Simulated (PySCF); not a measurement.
Choosing a molecule for a target property.

Species are written as SMILES; each is one conformer at its optimised geometry, gas phase, non-relativistic unless stated; the electronic structure was computed with PySCF and density fitting.

The conformers computed, where there is a choice (atom-mapped SMILES and torsion angles):
- `[CH3:1]/[CH:2]=[N:3]/[CH2:4][CH2:5][CH3:6]`: C2–N3–C4–C5 -122°, N3–C4–C5–C6 66°
- `[CH3:1][CH2:2][CH2:3][C@@H:4]([CH3:5])[O:6][CH2:7][CH3:8]`: C1–C2–C3–C4 177°, C2–C3–C4–C5 176°, C3–C4–O6–C7 151°, C4–O6–C7–C8 -85°
- `[CH3:1][CH:2]([CH3:3])[C@@H:4]([CH3:5])[C@@H:6]([CH3:7])[OH:8]`: C1–C2–C4–C5 168°, C2–C4–C6–C7 160°, H–O8–C6–C4 -65°
- `[CH2:1]=[CH:2][c:3]1[cH:4][cH:5][c:6]([SH:7])[c:8]([F:9])[cH:10]1`: C1–C2–C3–C4 -179°, H–S7–C6–C5 180°

Question: Wanted: static isotropic polarisability between 92 au and 100 au (PBE0/def2-SVPD) and smallest rotational constant below 1.5 GHz (PBE0-D3(BJ)/def2-SVP), at PBE0-D3(BJ)/def2-SVP geometries. Which candidate meets both?
A. `CC(C)[C@@H](C)[C@@H](C)O`
B. `C/C=N/CCC`
C. `CCC[C@@H](C)OCC`
D. `C=CC1=CC(F)=C(S)C=C1`

Answer: C. Computed values:
```csv
species,static isotropic polarisability,smallest rotational constant
C/C=N/CCC,73.1 au,1.575 GHz
CC(C)[C@@H](C)[C@@H](C)O,91.1 au,1.336 GHz
CCC[C@@H](C)OCC,93.0 au,0.889 GHz
C=CC1=CC(F)=C(S)C=C1,126.2 au,0.541 GHz
```

Wall time of the runs with 17 to 24 atoms in the input: PBE0-D3(BJ)/def2-SVP geometry optimisation (4 runs), 46 s to 2.5 min each; TDDFT PBE0/def2-SVPD (4 runs), 44 s to 5.4 min each. They ran on one thread (processor not recorded). This isn't a like-for-like benchmark.
